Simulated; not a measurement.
Q: All-electron atom: Sg IV in [Rn] 5f14 6d3. Calculated with a radial shooting solver on a logarithmic mesh with Libxc functionals: scalar-relativistic Kohn-Sham, LDA (Slater exchange, VWN5 correlation), spin-polarised, spherical densities, finite nucleus; open shells are filled with parallel spins first (spin-orbit coupling, left out, can overturn this in heavy ions); Fermi nuclear charge, rms radius 5.97 fm (estimated from 0.836 A^(1/3) + 0.57 fm). Some entries of the table are withheld. Estimate them.

| orbital | occ. | eigenvalue (hartree) | <1/r> (bohr^-1) | r(max) (bohr) |
|---|---|---|---|---|
| 1s down | 1 | -6086.068 | 163.0 | 0.006082 |
| 1s up | 1 | -6086.068 | 163.0 | 0.006082 |
| 2s up | 1 | -1207.220 | 38.53 | 0.03816 |
| 2s down | 1 | -1207.218 | 38.53 | 0.03816 |
| 2p up | 3 | -941.7222 | 29.09 | 0.03433 |
| 2p down | 3 | -941.7198 | 29.09 | 0.03433 |
| 3s up | 1 | -318.9871 | 13.92 | 0.1095 |
| 3s down | 1 | -318.9860 | 13.92 | 0.1095 |
| 3p up | 3 | -247.4993 | 11.34 | 0.1162 |
| 3p down | 3 | -247.4982 | 11.34 | 0.1162 |
| 3d up | 5 | -198.7446 | 10.31 | 0.09576 |
| 3d down | 5 | -198.7427 | 10.31 | 0.09576 |
| 4s up | 1 | -88.70721 | 6.106 | 0.2425 |
| 4s down | 1 | -88.70501 | 6.106 | 0.2425 |
| 4p up | 3 | -65.50745 | 5.112 | 0.2668 |
| 4p down | 3 | -65.50530 | 5.112 | 0.2668 |
| 4d up | 5 | -46.94139 | 4.595 | 0.2693 |
| 4d down | 5 | -46.93891 | 4.595 | 0.2693 |
| 4f up | 7 | -28.89951 | 4.249 | 0.2281 |
| 4f down | 7 | -28.89721 | 4.249 | 0.2281 |
| 5s up | 1 | -22.31153 | 2.870 | 0.4872 |
| 5s down | 1 | -22.30673 | 2.870 | 0.4872 |
| 5p up | 3 | -14.69976 | 2.393 | 0.5514 |
| 5p down | 3 | -14.69530 | 2.393 | 0.5515 |
| 5d up | 5 | -8.13298 | 2.025 | 0.6104 |
| 5d down | 5 | -8.12786 | 2.025 | 0.6104 |
| 6s up | 1 | -4.38138 | 1.244 | 0.9980 |
| 6s down | 1 | -4.35416 | 1.250 | 0.9961 |
| 6p up | 3 | -2.53286 | 0.9546 | 1.218 |
| 6p down | 3 | -2.48282 | 0.9629 | 1.212 |
| 5f up | 7 | -2.13284 | 1.520 | 0.7039 |
| 5f down | 7 | -2.11845 | 1.527 | 0.7033 |
| 7s up | 0 | -1.13684 | 0.5020 | 2.313 |
| 6d up | 3 | (1) | 0.6399 | 1.665 |
| 7s down | 0 | -1.06896 | 0.4929 | 2.325 |
| 6d down | 0 | (2) | 0.6413 | 1.649 |
| 7p up | 0 | -0.76049 | 0.3904 | 2.981 |
| 7p down | 0 | -0.71595 | 0.3748 | 3.051 |
| 7d up | 0 | -0.43074 | 0.2759 | 4.379 |
| 7d down | 0 | -0.41506 | 0.2651 | 4.532 |
| 6f up | 0 | -0.38258 | (3) | 3.520 |
| 6f down | 0 | -0.35405 | (4) | 3.886 |

A: 
(1) 6d up eigenvalue (hartree): -1.11289
(2) 6d down eigenvalue (hartree): -1.04141
(3) 6f up <1/r> (bohr^-1): 0.2933
(4) 6f down <1/r> (bohr^-1): 0.2659

Timing: the run behind this took 0.42 s of wall time on one thread (processor not recorded).
